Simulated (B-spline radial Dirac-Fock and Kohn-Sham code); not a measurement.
Calculated with an atomic code on a B-spline grid, using ΔSCF Dirac-Fock with Breit, self-energy and vacuum polarisation, finite nucleus, configuration average. Correlation and solid-state effects are left out.

Q: An atom or ion in its tabulated ground configuration has these computed binding energies (the last is its least bound level). Which is it?

```csv
level,binding energy (eV)
2p1/2,3720.2
2p3/2,3562.7
3p1/2,931.7
3p3/2,902.9
3d3/2,710.8
3d5/2,705.3
4p,364.2
```

A: Pd¹⁵⁺: Z = 46 with 31 electrons, [Ar] 3d10 4s2 4p1.

Q: Identify the element and charge state from the binding energies below (tabulated ground configuration; the least bound level is included).

```tsv
level	binding energy (eV)
K	16856.0
L1	2963.5
L2	2752.9
L3	2684.8
M1	973.0
M2	892.6
M4,5	773.1
```

A: Sr¹⁹⁺: Z = 38 with 19 electrons, [Ar] 3d1. The hydrogen-like estimate √(E/Ry) = 35.2 for the K level lies 2.8 below Z; the outermost level, at 773.1 eV, points to the charge.

Q: An atom or ion in its tabulated ground configuration has these computed binding energies (the last is its least bound level). Which is it?

```csv
level,binding energy (eV)
1s,34600.4
2p1/2,5144.0
4s,258.2
4p3/2,192.1
4d3/2,103.8
5s,55.56
5p,41.46
```

A: Xe³⁺: Z = 54 with 51 electrons, [Kr] 4d10 5s2 5p3. The hydrogen-like estimate √(E/Ry) = 50.4 for the K level lies 3.6 below Z (screening lowers it, relativity raises it); the outermost level, at 41.46 eV, points to the charge.

Q: Identify the element and charge state from the binding energies below (tabulated ground configuration; the least bound level is included).

```tsv
level	binding energy (eV)
L1	26511.1
L2	25650.1
M2	8383.1
M3	7316.9
N2	3773.7
N3	3432.3
N4,5	3127.4
```

A: Am⁵²⁺: Z = 95 with 43 electrons, [Kr] 4d7.

Q: Identify the element and charge state from the binding energies below (tabulated ground configuration; the least bound level is included).

| level | binding energy (eV) |
| --- | --- |
| K | 97056.5 |
| L2 | 20114.5 |
| L3 | 17663.9 |
| M1 | 7672.9 |
| M2 | 7386.4 |
| M3 | 6784.6 |
| M4,5 | 6298.6 |

A: Po⁵⁹⁺: Z = 84 with 25 electrons, [Ar] 3d7. The hydrogen-like estimate √(E/Ry) = 84.5 for the K level lies 0.5 above Z (screening lowers it, relativity raises it); the outermost level, at 6298.6 eV, points to the charge.
